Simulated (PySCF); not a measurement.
C₉H₁₃N. Atoms are numbered in the order given.

```xyz
23

C      1.4155    -2.0454     0.0000
C      0.0066    -1.4523     0.0000
C     -0.7310    -1.9407    -1.2552
C     -0.7310    -1.9407     1.2552
C      0.0285     0.0747     0.0000
C      1.2052     0.8281     0.0000
C      1.1334     2.2223     0.0000
N     -0.0045     2.9067     0.0000
C     -1.1307     2.1960     0.0000
C     -1.1678     0.8053     0.0000
H      1.9858    -1.7443    -0.8920
H      1.9858    -1.7443     0.8920
H      1.3557    -3.1442     0.0000
H     -1.7681    -1.5759    -1.2878
H     -0.7619    -3.0415    -1.2749
H     -0.2240    -1.5957    -2.1692
H     -0.7619    -3.0415     1.2749
H     -1.7681    -1.5759     1.2878
H     -0.2240    -1.5957     2.1692
H      2.1850     0.3498     0.0000
H      2.0582     2.8118     0.0000
H     -2.0675     2.7659     0.0000
H     -2.1360     0.2994     0.0000
```

Geometry: PBE0-D3(BJ)/def2-SVP.

The numbers are results of PBE/def2-SVP (PySCF), not measurements.

Atomic charges (e):

```json
[
 {"atom": "C1", "IAO": "-0.40", "Löwdin": "-0.05", "meta-Löwdin": "-0.30", "Mulliken": "0.07"},
 {"atom": "C2", "IAO": "0.05", "Löwdin": "-0.06", "meta-Löwdin": "0.06", "Mulliken": "-0.33"},
 {"atom": "C3", "IAO": "-0.39", "Löwdin": "-0.04", "meta-Löwdin": "-0.29", "Mulliken": "0.06"},
 {"atom": "C4", "IAO": "-0.39", "Löwdin": "-0.04", "meta-Löwdin": "-0.29", "Mulliken": "0.06"},
 {"atom": "C5", "IAO": "0.03", "Löwdin": "0.01", "meta-Löwdin": "0.04", "Mulliken": "0.11"},
 {"atom": "C6", "IAO": "-0.18", "Löwdin": "-0.05", "meta-Löwdin": "-0.14", "Mulliken": "-0.05"},
 {"atom": "C7", "IAO": "-0.01", "Löwdin": "0.01", "meta-Löwdin": "0.01", "Mulliken": "0.02"},
 {"atom": "N8", "IAO": "-0.26", "Löwdin": "-0.07", "meta-Löwdin": "-0.24", "Mulliken": "-0.08"},
 {"atom": "C9", "IAO": "-0.01", "Löwdin": "0.01", "meta-Löwdin": "0.01", "Mulliken": "0.02"},
 {"atom": "C10", "IAO": "-0.18", "Löwdin": "-0.05", "meta-Löwdin": "-0.14", "Mulliken": "-0.05"},
 {"atom": "H11", "IAO": "0.13", "Löwdin": "0.03", "meta-Löwdin": "0.10", "Mulliken": "0.02"},
 {"atom": "H12", "IAO": "0.13", "Löwdin": "0.03", "meta-Löwdin": "0.10", "Mulliken": "0.02"},
 {"atom": "H13", "IAO": "0.13", "Löwdin": "0.03", "meta-Löwdin": "0.10", "Mulliken": "0.02"},
 {"atom": "H14", "IAO": "0.13", "Löwdin": "0.02", "meta-Löwdin": "0.10", "Mulliken": "0.02"},
 {"atom": "H15", "IAO": "0.13", "Löwdin": "0.03", "meta-Löwdin": "0.10", "Mulliken": "0.02"},
 {"atom": "H16", "IAO": "0.14", "Löwdin": "0.03", "meta-Löwdin": "0.10", "Mulliken": "0.03"},
 {"atom": "H17", "IAO": "0.13", "Löwdin": "0.03", "meta-Löwdin": "0.10", "Mulliken": "0.02"},
 {"atom": "H18", "IAO": "0.13", "Löwdin": "0.02", "meta-Löwdin": "0.10", "Mulliken": "0.02"},
 {"atom": "H19", "IAO": "0.14", "Löwdin": "0.03", "meta-Löwdin": "0.10", "Mulliken": "0.03"},
 {"atom": "H20", "IAO": "0.14", "Löwdin": "0.03", "meta-Löwdin": "0.11", "Mulliken": "-0.02"},
 {"atom": "H21", "IAO": "0.14", "Löwdin": "0.02", "meta-Löwdin": "0.10", "Mulliken": "0.00"},
 {"atom": "H22", "IAO": "0.14", "Löwdin": "0.02", "meta-Löwdin": "0.10", "Mulliken": "0.00"},
 {"atom": "H23", "IAO": "0.14", "Löwdin": "0.03", "meta-Löwdin": "0.10", "Mulliken": "-0.01"}
]
```

Computed Mayer and Wiberg (Löwdin basis) orders of the bonds:
```tsv
bond	Mayer	Wiberg
C1–C2	1.10	1.02
C2–C3	1.04	1.01
C2–C4	1.04	1.01
C2–C5	0.94	0.98
C5–C6	1.44	1.43
C6–C7	1.36	1.46
C7–N8	1.55	1.62
N8–C9	1.53	1.60
C5–C10	1.38	1.40
C9–C10	1.40	1.48
C1–H11	0.94	0.95
C1–H12	0.94	0.95
C1–H13	0.95	0.95
C3–H14	0.95	0.95
C3–H15	0.96	0.95
C3–H16	0.96	0.95
C4–H17	0.96	0.95
C4–H18	0.95	0.95
C4–H19	0.96	0.95
C6–H20	0.95	0.92
C7–H21	0.96	0.93
C9–H22	0.96	0.93
C10–H23	0.96	0.92
```
